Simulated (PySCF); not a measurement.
Screening by computed properties: pick the candidate that meets the target.

Each SMILES stands for a single optimised conformer of the isolated species, non-relativistic unless stated; the electronic structure was computed with PySCF and density fitting.

The conformers computed, where there is a choice (atom-mapped SMILES and torsion angles):
- `[O:1]=[CH:2][SiH2:3][O:4][SiH2:5][O:6][SiH3:7]`: O1–C2–Si3–O4 176°, C2–Si3–O4–Si5 175°, Si3–O4–Si5–O6 -16°, O4–Si5–O6–Si7 -19°
- `[H]/[N:6]=[CH:5]/[CH:4]=[CH:3]\[CH:2]=[CH2:1]`: C1–C2–C3–C4 180°, C3–C4–C5–N6 180°
- `[N:1]#[C:2][CH2:3][CH:4]1[CH2:5][CH2:6]1`: C2–C3–C4–C5 85°

The conformers of `C[SiH]1O[SiH2]O[SiH2]O1` aren't listed.

Question: Wanted: HOMO energy between -8.9 eV and -8.2 eV (CAM-B3LYP/def2-SVPD) and dipole moment above 2 D (CAM-B3LYP/def2-SVPD), at GFN2-xTB geometries. Which candidate meets both?
A. `[H]/N=C/C=C\C=C`
B. `O([SiH2]O[SiH2]C=O)[SiH3]`
C. `[SiH3][SiH2]C#CC`
D. `C/C=C(/C)C#N`
E. `C[C@@H]1CC/C1=C/F`

Answer: B. Computed values:
| species | HOMO energy | dipole moment |
| --- | --- | --- |
| C/C=C(/C)C#N | -8.93 eV | 4.18 D |
| [SiH3][SiH2]C#CC | -8.80 eV | 1.30 D |
| O([SiH2]O[SiH2]C=O)[SiH3] | -8.49 eV | 2.83 D |
| C[C@@H]1CC/C1=C/F | -8.30 eV | 1.84 D |
| [H]/N=C/C=C\C=C | -8.07 eV | 2.35 D |

Question: Wanted: static isotropic polarisability below 75 au (CAM-B3LYP/def2-SVPD) and lowest singlet excitation below 6.4 eV (TDDFT CAM-B3LYP/def2-SVPD), at GFN2-xTB geometries. Which candidate meets both?
A. `C[SiH]1O[SiH2]O[SiH2]O1`
B. `N#C/C(C)=C\C`
C. `CC#C[SiH2][SiH3]`
D. `N#CCC1CC1`
E. `C(/C=C\C=C)=N\[H]`
F. `C[C@@H]1CC/C1=C/F`

Answer: B. Computed values:
```
                species  static isotropic polarisability  lowest singlet excitation
              N#CCC1CC1                          59.4 au                    7.87 eV
           N#C/C(C)=C\C                          65.2 au                    6.23 eV
      C[C@@H]1CC/C1=C/F                          69.8 au                    6.65 eV
      C(/C=C\C=C)=N\[H]                          79.8 au                    4.52 eV
C[SiH]1O[SiH2]O[SiH2]O1                          84.7 au                    7.46 eV
       CC#C[SiH2][SiH3]                          94.0 au                    6.01 eV
```

Question: Wanted: lowest triplet excitation (Tamm–Dancoff) below 4 eV (TDA CAM-B3LYP/def2-SVPD) and electronic spatial extent ⟨r²⟩ about the centre of nuclear charge above 700 bohr² (CAM-B3LYP/def2-SVPD), at GFN2-xTB geometries. Which candidate meets both?
A. `N#CCC1CC1`
B. `C/C=C(/C)C#N`
C. `O=C[SiH2]O[SiH2]O[SiH3]`
D. `C(C)#C[SiH2][SiH3]`
E. `C[C@@H]1CC/C1=C/F`

Answer: C. Computed values:
```csv
species,lowest triplet excitation (Tamm–Dancoff),electronic spatial extent ⟨r²⟩ about the centre of nuclear charge
O=C[SiH2]O[SiH2]O[SiH3],2.49 eV,2046 bohr²
C/C=C(/C)C#N,3.72 eV,635 bohr²
C[C@@H]1CC/C1=C/F,4.25 eV,803 bohr²
C(C)#C[SiH2][SiH3],5.04 eV,1170 bohr²
N#CCC1CC1,6.53 eV,656 bohr²
```

Question: Wanted: smallest rotational constant above 1.7 GHz (GFN2-xTB) and HOMO–LUMO gap above 9.2 eV (CAM-B3LYP/def2-SVPD), at GFN2-xTB geometries. Which candidate meets both?
A. `CC#C[SiH2][SiH3]`
B. `C(=C)/C=C\C=N\[H]`
C. `N#CCC1CC1`
D. `C[C@@H]1CC/C1=C/F`
E. `O=C[SiH2]O[SiH2]O[SiH3]`
F. `C/C=C(/C)C#N`

Answer: C. Computed values:
```
                species  smallest rotational constant  HOMO–LUMO gap
O=C[SiH2]O[SiH2]O[SiH3]                     0.522 GHz        8.01 eV
       CC#C[SiH2][SiH3]                     1.010 GHz        9.79 eV
      C(=C)/C=C\C=N\[H]                     1.456 GHz        7.38 eV
      C[C@@H]1CC/C1=C/F                     1.527 GHz        9.50 eV
              N#CCC1CC1                     1.865 GHz       11.35 eV
           C/C=C(/C)C#N                     1.960 GHz        8.93 eV
```

Timing: 7 timed runs behind this (TDDFT CAM-B3LYP/def2-SVPD; inputs of 13 to 16 atoms) took 17 to 99 s of wall time each (median 28 s), on one thread of Arm Neoverse N1 (where recorded). Some hosts were shared, so the times are rough.
